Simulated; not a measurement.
A set of 12 reactions (hydrogenolysis), with CCSD(T)/CBS values in kJ/mol:

```
                                                 reaction     ΔE
                      `BO[SiH2]C` + H₂ → `BO[SiH3]` + CH₄  -17.3
            `C[Si]1([SeH])CO1` + H₂ → `C[SiH]1CO1` + H₂Se   57.0
              `CC[SiH](Cl)OC` + H₂ → `CO[SiH](C)Cl` + CH₄  -75.2
                      `BC[SiH2]S` + H₂ → `[SiH3]S` + `BC`   -0.4
`C[CH2][AlH][O][SiH3]` + H₂ → `[CH3][AlH][O][SiH3]` + CH₄  -84.9
                         `CB(F)CCl` + H₂ → `CB(C)F` + HCl  -94.5
 `[F][Al]([F])[O][SiH3]` + H₂ → `[F][AlH][F]` + `O[SiH3]`  132.9
                      `C=CC(Cl)Br` + H₂ → `ClCBr` + `C=C`  -38.1
             `F[C@@H]1C=C[C@H]1F` + H₂ → `FC1C=CC1` + H–F  -92.8
               `C[Si]1(Br)BC1` + H₂ → `Br[SiH]1BC1` + CH₄  -19.2
                        `OCOC[SiH3]` + H₂ → `COCO` + SiH₄  -42.0
                            `OC(=S)S` + H₂ → `S=CS` + H₂O  -45.7
```

Program: an electronic-structure code. Geometries: PBE0-D4/def2-TZVP. ΔE: electronic, gas phase. CCSD(T)/CBS adds triple-zeta CCSD(T) − MP2 to the extrapolated MP2 energy (def2 sets, frozen cores). This one scheme is used for every species. Functionals use def2-TZVPP. B3LYP here is the variant with VWN-RPA as its local correlation; programs differ in this. For Br, Se outer-core shells are correlated without core-valence functions, which leaves a few kJ/mol of doubt a bond. Scalar relativity is left out up to krypton. Each species was taken in one conformer, which may not be the lowest.

(1) Give the mean, mean absolute and largest difference (level minus CCSD(T)/CBS, kJ/mol) for: r2SCAN-D4, B3LYP-D4, ωB97X-V, B2PLYP, PBE, PBE0, HF/def2-TZVPP, MP2/def2-TZVPP, HF/def2-QZVPP, MP2/def2-QZVPP, SCS-MP2/def2-QZVPP, HF/CBS(def2), MP2/CBS(def2), CCSD/CBS(def2). (Best estimate.)

The largest T1 diagnostic in the set is 0.018, for `S=CS` (customary mark 0.02).

CCSD(T)/CBS is a level of theory with its own doubt, and the functionals carry their triple-zeta basis error, so these figures describe this set and don't rank the functionals.

## Answers

(1) The calculation gave: 
```
             level   mean  mean absolute  largest
         r2SCAN-D4    3.8            4.7     20.5
          B3LYP-D4    0.2            4.3     13.1
           ωB97X-V   -0.2            5.4     15.8
            B2PLYP   -4.6            6.9     -9.2
               PBE   -1.6            6.7    -18.8
              PBE0   -4.7            7.5    -14.7
     HF/def2-TZVPP  -19.1           20.1    -32.7
    MP2/def2-TZVPP    3.4            3.8      8.8
     HF/def2-QZVPP  -19.2           20.1    -32.7
    MP2/def2-QZVPP    4.1            4.9      9.4
SCS-MP2/def2-QZVPP   -0.5            1.6      4.0
      HF/CBS(def2)  -19.2           20.1    -32.7
     MP2/CBS(def2)    4.7            5.7     11.6
    CCSD/CBS(def2)   -4.4            4.4     -7.0
```

Wall-clock times of runs on species here (2 to 15 atoms): PBE0-D4/def2-TZVPP single point (34 runs), 0.05 to 38 s each on 2 to 4 threads, plus one NVIDIA H100 GPU for one of the runs; wB97X-V/def2-TZVPP single point (34 runs), 0.15 to 32 s each on 2 to 4 threads, plus one NVIDIA H100 GPU for one of the runs; MP2/def2-QZVPP single point (23 runs), 4.2 to 67 s each on 2 to 4 threads, plus one NVIDIA H100 GPU for one of the runs; PBE0-D4/def2-TZVP vibrational analysis (28 runs), 0.15 s to 4.9 min each on 2 to 4 threads. They ran on various AMD EPYC, Arm Neoverse and Intel Xeon processors (where recorded). Some hosts and some GPUs were shared, so the times are rough. The program was a development build.
